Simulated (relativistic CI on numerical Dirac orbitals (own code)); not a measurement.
**Electric-dipole lines of Bh VII**

Calculated at this level of theory: Dirac-Coulomb-Breit CI, KLI orbitals optimised for each configuration, model QED, unscaled Slater integrals (own radial code, finite nucleus).

CI space (outside the closed core [Xe] 4f14 5d10 6s2): 5f¹⁴6p⁶6d, 5f¹⁴6p⁶7s, 5f¹⁴6p⁶6f, 5f¹⁴6p⁶7p, 5f¹⁴6p⁵6d², 5f¹⁴6p⁶6g, 5f¹⁴6p⁶7d, 5f¹⁴6p⁶8s, 5f¹⁴6p⁶8p, 5f¹³6p⁶6d², 5f¹⁴6p⁶5g, 5f¹⁴6p⁶7f, 5f¹³6p⁶6d7s, 5f¹⁴6p⁶9s, 5f¹⁴6p⁵6d6f, 5f¹⁴6p⁶9p, 5f¹³6p⁶6d5g, 5f¹⁴6p⁵6d7s, 5f¹³6p⁶6d7p, 5f¹⁴6p⁵6d6g, 5f¹⁴6p⁵6d7p, 5f¹³6p⁶6d6f, 5f¹³6p⁶6d7d, 5f¹³6p⁶6d8s. Double excitations out of closed p, d and f shells are left out; levels of such configurations are missing from the list, as are those of other unlisted configurations, and high levels can miss mixing partners.

| λ vac (nm) | Lower | Upper | A (s⁻¹) | gf | Branching (%) |
| --- | --- | --- | --- | --- | --- |
| 17.095 | 5f¹⁴6p⁶6d ²D3/2 [1] | 5f¹⁴6p⁵6d² ⁴D°1/2 [379] | 1.78e+11 | 1.56e+00 | 99.5 |
| 17.598 | 5f¹⁴6p⁶6d ²D5/2 [2] | 5f¹⁴6p⁵6d² ⁴D°7/2 [391] | 2.69e+10 | 9.99e-01 | 99.8 |
| 18.044 | 5f¹⁴6p⁶6d ²D3/2 [1] | 5f¹⁴6p⁵6d² ⁴G°5/2 [326] | 1.01e+11 | 2.97e+00 | 99.9 |
| 23.326 | 5f¹⁴6p⁶6d ²D3/2 [1] | 5f¹⁴6p⁵6d² ²D°5/2 [177] | 6.87e+10 | 3.36e+00 | 23.4 |
| 23.606 | 5f¹⁴6p⁶6d ²D3/2 [1] | 5f¹⁴6p⁶9p ²P°1/2 [174] | 4.88e+10 | 8.15e-01 | n/a |
| 23.952 | 5f¹⁴6p⁶6d ²D3/2 [1] | 5f¹⁴6p⁶7f ²F°5/2 [169] | 2.44e+11 | 1.26e+01 | 88.2 |
| 24.119 | 5f¹⁴6p⁶6d ²D5/2 [2] | 5f¹⁴6p⁶9p ²P°3/2 [182] | 3.51e+10 | 1.22e+00 | n/a |
| 24.394 | 5f¹⁴6p⁶7s ²S1/2 [3] | 5f¹³6p⁶6d7s ²P°3/2 [207] | 2.31e+11 | 8.25e+00 | 91.9 |
| 24.409 | 5f¹⁴6p⁶6d ²D5/2 [2] | 5f¹⁴6p⁵6d² ²D°5/2 [177] | 2.25e+11 | 1.21e+01 | 76.6 |
| 24.419 | 5f¹⁴6p⁶7p ²P°1/2 [4] | 5f¹³6p⁶6d7p ²D3/2 [315] | 5.66e+10 | 2.02e+00 | 81.2 |
| 24.429 | 5f¹⁴6p⁶7s ²S1/2 [3] | 5f¹⁴6p⁵6d7s ²P°1/2 [204] | 2.32e+11 | 4.15e+00 | 99.6 |
| 24.509 | 5f¹⁴6p⁶7p ²P°1/2 [4] | 5f¹⁴6p⁵6d7p ²P1/2 [313] | 2.09e+11 | 3.77e+00 | 95.6 |
| 24.539 | 5f¹⁴6p⁶7p ²P°1/2 [4] | 5f¹³6p⁶6d7p ²D3/2 [312] | 9.40e+10 | 3.39e+00 | 87.2 |
| 24.715 | 5f¹⁴6p⁶6d ²D3/2 [1] | 5f¹⁴6p⁵6d² ²P°1/2 [158] | 1.76e+11 | 3.22e+00 | 99.6 |
| 24.904 | 5f¹⁴6p⁶7p ²P°3/2 [5] | 5f¹⁴6p⁵6d6f ⁴D3/2 [397] | 5.43e+10 | 2.02e+00 | n/a |
| 25.095 | 5f¹⁴6p⁶6d ²D5/2 [2] | 5f¹⁴6p⁶7f ²F°5/2 [169] | 3.06e+10 | 1.73e+00 | 11.1 |
| 25.133 | 5f¹⁴6p⁶6d ²D5/2 [2] | 5f¹³6p⁶6d7s ⁴D°3/2 [168] | 3.09e+10 | 1.17e+00 | 95.3 |
| 25.140 | 5f¹⁴6p⁶6d ²D5/2 [2] | 5f¹⁴6p⁵6d² ²P°3/2 [167] | 1.28e+11 | 4.83e+00 | 98.4 |
| 25.173 | 5f¹⁴6p⁶6d ²D5/2 [2] | 5f¹⁴6p⁶7f ²F°7/2 [166] | 1.90e+11 | 1.45e+01 | 99.1 |
| 25.317 | 5f¹⁴6p⁶6d ²D3/2 [1] | 5f¹⁴6p⁵6d² ²P°3/2 [147] | 1.12e+11 | 4.30e+00 | 97.6 |
| 25.428 | 5f¹⁴6p⁶6d ²D3/2 [1] | 5f¹³6p⁶6d7s ²P°3/2 [144] | 2.51e+10 | 9.74e-01 | 88.8 |
| 26.188 | 5f¹⁴6p⁶6d ²D3/2 [1] | 5f¹⁴6p⁶7f ²F°5/2 [132] | 2.76e+10 | 1.70e+00 | 92.9 |
| 27.454 | 5f¹⁴6p⁶6d ²D5/2 [2] | 5f¹⁴6p⁶7f ²F°7/2 [135] | 1.29e+10 | 1.17e+00 | 87.7 |
| 34.052 | 5f¹³6p⁶6d² ⁴F°7/2 [11] | 5f¹³6p⁶6d6f ⁴F5/2 [383] | 2.29e+10 | 2.39e+00 | 45.6 |
| 34.090 | 5f¹⁴6p⁵6d² ⁴F°5/2 [15] | 5f¹⁴6p⁵6d6f ⁴G7/2 [399] | 2.30e+10 | 3.21e+00 | n/a |
| 34.156 | 5f¹⁴6p⁵6d² ⁴D°3/2 [10] | 5f¹⁴6p⁵6d6f ⁴F3/2 [372] | 2.46e+10 | 1.72e+00 | n/a |
| 34.787 | 5f¹³6p⁶6d² ²I°11/2 [17] | 5f¹³6p⁶6d6f ²I11/2 [386] | 1.23e+10 | 2.67e+00 | 46.3 |
| 37.238 | 5f¹⁴6p⁶6d ²D3/2 [1] | 5f¹⁴6p⁶6f ²F°5/2 [6] | 1.20e+10 | 1.50e+00 | 92.6 |
| 37.260 | 5f¹³6p⁶6d² ⁴F°9/2 [21] | 5f¹³6p⁶6d6f ⁴G11/2 [355] | 2.25e+10 | 5.63e+00 | 77.8 |
| 37.496 | 5f¹⁴6p⁵6d² ⁴D°5/2 [19] | 5f¹⁴6p⁵6d6f ⁴D7/2 [345] | 1.95e+10 | 3.28e+00 | n/a |
| 38.069 | 5f¹³6p⁶6d² ⁴D°7/2 [31] | 5f¹³6p⁶6d6f ⁴F9/2 [363] | 1.68e+10 | 3.64e+00 | 54.7 |
| 39.728 | 5f¹⁴6p⁶6d ²D5/2 [2] | 5f¹⁴6p⁶6f ²F°7/2 [7] | 1.54e+10 | 2.91e+00 | 100.0 |
| 55.321 | 5f¹⁴6p⁵6d² ⁴G°11/2 [26] | 5f¹⁴6p⁵6d7p ⁴G9/2 [236] | 6.93e+09 | 3.18e+00 | 42.3 |
| 55.955 | 5f¹³6p⁶6d² ²K°15/2 [36] | 5f¹³6p⁶6d7p ²I13/2 [245] | 7.22e+09 | 4.75e+00 | 44.2 |
| 59.483 | 5f¹⁴6p⁶6d ²D5/2 [2] | 5f¹⁴6p⁶7p ²P°3/2 [5] | 6.58e+09 | 1.40e+00 | 53.3 |
| 65.186 | 5f¹³6p⁶6d² ²I°11/2 [17] | 5f¹³6p⁶6d7p ²G9/2 [196] | 5.26e+09 | 3.35e+00 | 57.4 |
| 65.305 | 5f¹⁴6p⁶7p ²P°1/2 [4] | 5f¹⁴6p⁶7d ²D3/2 [8] | 8.86e+09 | 2.27e+00 | 91.1 |
| 69.954 | 5f¹³6p⁶6d² ²I°11/2 [17] | 5f¹³6p⁶6d7p ²I11/2 [188] | 2.66e+09 | 2.34e+00 | 52.3 |
| 76.256 | 5f¹⁴6p⁶7s ²S1/2 [3] | 5f¹⁴6p⁶7p ²P°3/2 [5] | 5.00e+09 | 1.74e+00 | 40.5 |
| 89.961 | 5f¹⁴6p⁶6f ²F°5/2 [6] | 5f¹⁴6p⁶5g ²G7/2 [127] | 7.14e+09 | 6.93e+00 | 95.9 |
| 91.193 | 5f¹⁴6p⁶7p ²P°3/2 [5] | 5f¹⁴6p⁶8s ²S1/2 [16] | 5.80e+09 | 1.45e+00 | 61.8 |
| 91.908 | 5f¹⁴6p⁶6f ²F°7/2 [7] | 5f¹⁴6p⁶5g ²G9/2 [126] | 7.21e+09 | 9.13e+00 | 99.3 |
| 94.278 | 5f¹⁴6p⁶7p ²P°3/2 [5] | 5f¹⁴6p⁶7d ²D5/2 [14] | 5.84e+09 | 4.67e+00 | 98.8 |
| 104.58 | 5f¹⁴6p⁶7d ²D3/2 [8] | 5f¹⁴6p⁶7f ²F°5/2 [132] | 1.69e+09 | 1.66e+00 | 5.7 |
| 111.04 | 5f¹⁴6p⁶7d ²D5/2 [14] | 5f¹⁴6p⁶7f ²F°7/2 [135] | 1.82e+09 | 2.69e+00 | 12.3 |

Terms are leading LS components. Brackets give the number of a level in order of energy, since labels repeat. The list gives strong lines, with weight on those to low levels, without lines whose two gauges differ by over a factor of 2.5, among the lowest 400 of 1314 levels, so that lines to higher ones, which can be the strongest, are missing. Levels whose partners in the same complex of configurations lie outside the list can be far off, and so can their lines. Rates are taken at the computed energies, electric ones in the length gauge.

At this charge configurations can still be misplaced by up to about 7 % of their energy. Levels and lines within the n = 5 or 6 shells can be off by up to 10 % or somewhat more, and those that change n by about 2 %, since core polarisation is missing. Levels that differ in their count of f electrons can be misplaced by several ten thousand cm⁻¹, since the correlation energy of f electrons is missing or only estimated; rates across such gaps can be off by orders of magnitude.

LS names give the leading component of a level, which can be under half, so a name can repeat, a term be missing and a line seem to break the LS rules.

Cost: the run behind this took 5.2 s of wall time on one thread of Intel Xeon Platinum 8488C (Sapphire Rapids). The host was shared with other jobs, which can slow a run.
